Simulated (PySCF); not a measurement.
# Ionisation energy of U⁵⁵⁺ by level of theory

U⁵⁵⁺ [Kr] 4d1 (2D) → U⁵⁶⁺ [Kr] (1S), as a difference of total energies. All numbers are calculated (PySCF 2.14, the spin-free X2C one-electron Hamiltonian (Gaussian nucleus), in an uncontracted even-tempered set (18 s from 7.7 bohr⁻², ratio 2.5; 14 p from 10 bohr⁻², ratio 2.5; 8 d from 10 bohr⁻², ratio 2.5; 4 f from 41 bohr⁻², ratio 2.7; 3 g from 61 bohr⁻², ratio 2.7)). Correlated levels: outer shells: [Ar] 3d10 frozen; virtual orbitals above 40 to 60 times the deepest correlated orbital energy dropped. The calculations carry no spin-orbit coupling.

| method | ionisation energy (eV) |
| --- | --- |
| UHF | 3266.9 |
| M06-2X | 3270.1 |
| B2PLYP | 3268.9 |
| MP2 (outer shells) | 3266.7 |
| SCS-MP2 (outer shells) | 3266.7 |

Breit and QED terms and the two-electron picture change are absent.

The reference lies between the lowest fine-structure levels, while these numbers refer to the centres of the terms.

For comparison: 3301 ± 5 eV (theoretical estimate listed by NIST; NIST Atomic Spectra Database, ionization energies).
